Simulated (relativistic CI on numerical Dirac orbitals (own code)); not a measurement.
Computed by Dirac-Coulomb-Breit CI, KLI orbitals optimised for each configuration, a model potential for QED, unscaled Slater integrals (own radial code, finite nucleus).

Configurations in the expansion (outside the closed core [Ar] 3d10): 4s²4p⁵, 4s4p⁶, 4s²4p⁴4d, 4s²4p⁴4f, 4s4p⁵4d, 4s4p⁵4f, 4s²4p³4d4f, 4p⁶4d, 4s4p⁴4d², 4p⁶4f, 4s4p⁴4f², 4p⁵4d4f, 4s²4p⁴5s, 4s²4p⁴5p, 4s²4p³4f5s, 4p⁶5s, 4s4p⁴4d5s, 4s²4p⁴5d, 4s4p⁵5s, 4s²4p⁴5f, 4s4p⁵5p, 4s²4p⁴5g, 4p⁵4f5s, 4s4p⁵5d, 4s4p⁵5f, 4s²4p⁴6s, 4s4p⁵5g, 4s²4p³4d², 4s²4p²4d³, 4s²4p²4d²4f, 4s4p³4d³, 4s4p³4d²4f, 4s²4p²4d²5s, 4p⁵4d², 4p⁴4d³, 4p⁴4d²4f, 4p⁴4d²5s, 4p⁵4d5s, 4p⁴4d4f5s, 4p⁴4d5s², 4s²4p³5s², 4s²4p²4d5s², 4s²4p²4f5s², 4s4p³4d5s², 4s4p³4f5s². Double excitations out of closed p, d and f shells are left out; levels of such configurations are missing from the list, as are those of other unlisted configurations, and high levels can miss mixing partners. These lack a partner that the ground configuration has and come out too high: 4s²4p⁴5p, 4s²4p⁴5d, 4s4p⁵5s, 4s²4p⁴5f, 4s4p⁵5p.

At this charge energies of transitions that change n are usually good to better than 1 %, and those within a shell (Δn = 0) to a few per cent.

Outline of the computed level scheme of Ra LIV. Lowest level of each configuration: 4s²4p⁵ ²P°3/2 at 0.000 eV; 4s²4p⁴4d ⁴D3/2 at 200.137 eV; 4s4p⁶ ²S1/2 at 385.001 eV; 4s²4p³4d² ⁴F°3/2 at 409.691 eV.

Some strong electric-dipole decays among the lowest 45 levels: 4s²4p⁴4d ²S1/2 → 4s²4p⁵ ²P°3/2 (7.9e+12 s⁻¹); 4s²4p⁴4d ²D5/2 → 4s²4p⁵ ²P°3/2 (5.3e+12 s⁻¹); 4s²4p⁴4d ²P3/2 → 4s²4p⁵ ²P°3/2 (5.1e+12 s⁻¹); 4s4p⁶ ²S1/2 → 4s²4p⁵ ²P°3/2 (2.2e+12 s⁻¹); 4s²4p⁴4d ²D5/2 → 4s²4p⁵ ²P°3/2 (1.4e+12 s⁻¹); 4s²4p⁴4d ²P3/2 → 4s²4p⁵ ²P°3/2 (9.7e+11 s⁻¹); 4s²4p³4d² ²P°1/2 → 4s²4p⁴4d ²D3/2 (5.0e+11 s⁻¹); 4s²4p³4d² ²P°3/2 → 4s²4p⁴4d ⁴D3/2 (4.5e+11 s⁻¹).

LS names give the leading component of a level, which can be under half, so a name can repeat, a term be missing and a line seem to break the LS rules.

Run time: the calculation behind this took 19 s (wall time) on one thread of AMD EPYC 7R43 (Zen 3). The host was shared with other jobs.
